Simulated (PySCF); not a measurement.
**ECD: `C#C[Si@H]1[SiH2][SiH2][Si@@H]1F`, C$_{2}$H$_{7}$FSi$_{4}$**

Geometry:
```
atom   x (Å)   y (Å)   z (Å)
  C1   3.003  -0.129   1.734
  C2   2.263  -0.014   0.792
 Si3   1.083   0.127  -0.627
 Si4  -0.521  -1.626  -0.631
 Si5  -2.203  -0.091  -0.003
 Si6  -0.649   1.669  -0.164
  F7  -0.947   2.511  -1.533
  H8   3.657  -0.226   2.553
  H9   1.981   0.328  -1.778
 H10  -0.709  -2.290  -1.930
 H11  -0.266  -2.747   0.284
 H12  -3.409  -0.022  -0.838
 H13  -2.739  -0.283   1.353
 H14  -0.546   2.794   0.765
```

Theory: PySCF 2.14.0, TDDFT wB97X-D/aug-cc-pVDZ circular dichroism and optical rotation, one conformer, gas phase. Geometry: GFN2-xTB.

Question: What are the CIP labels of the stereocentres?

Answer: Si3 S, Si6 S.

Question: List the lowest 8 singlet excitations with oscillator and rotatory strengths.

Answer: Rotatory strengths R in 10⁻⁴⁰ esu² cm², velocity form and length form (origin at the centre of mass); f in length form.
| state | E (eV) | λ (nm) | f | R (velocity) | R (length) | main |
| --- | --- | --- | --- | --- | --- | --- |
| 1 | 4.08 | 304 | 0.002 | -7.3 | -7.0 | HOMO→LUMO 0.94 |
| 2 | 4.98 | 249 | 0.002 | +14.2 | +13.9 | HOMO−1→LUMO 0.83 |
| 3 | 5.06 | 245 | 0.002 | -5.1 | -4.8 | HOMO−2→LUMO 0.88 |
| 4 | 5.80 | 214 | 0.107 | -56.2 | -55.9 | HOMO→LUMO+1 0.44, HOMO−1→LUMO+1 0.12 |
| 5 | 5.87 | 211 | 0.069 | +50.1 | +49.7 | HOMO−1→LUMO+1 0.27, HOMO→LUMO+1 0.15 |
| 6 | 5.99 | 207 | 0.034 | -33.9 | -33.1 | HOMO−1→LUMO+1 0.23, HOMO→LUMO+2 0.15 |
| 7 | 6.22 | 199 | 0.074 | +5.8 | +5.9 | HOMO→LUMO+2 0.52, HOMO−4→LUMO 0.21 |
| 8 | 6.24 | 199 | 0.166 | +36.9 | +36.3 | HOMO−3→LUMO 0.44, HOMO→LUMO+1 0.20 |

Among the states computed, the strongest CD band (largest |R|) is state 4. The largest dissymmetry factor in size, g = 4R/(D+G), with D and G the electric and magnetic dipole strengths, is +0.042 for state 2 (velocity form, f = 0.003), among bands with |R| over 0.5. The mirror image has the same energies and oscillator strengths and all R with the opposite sign.

Time and hardware: the PySCF run behind this (14 atoms in its input) took 2.1 min on one thread of Arm Neoverse V1, with a peak memory of 1.1 GiB. The host was shared with other jobs, which can slow a run.
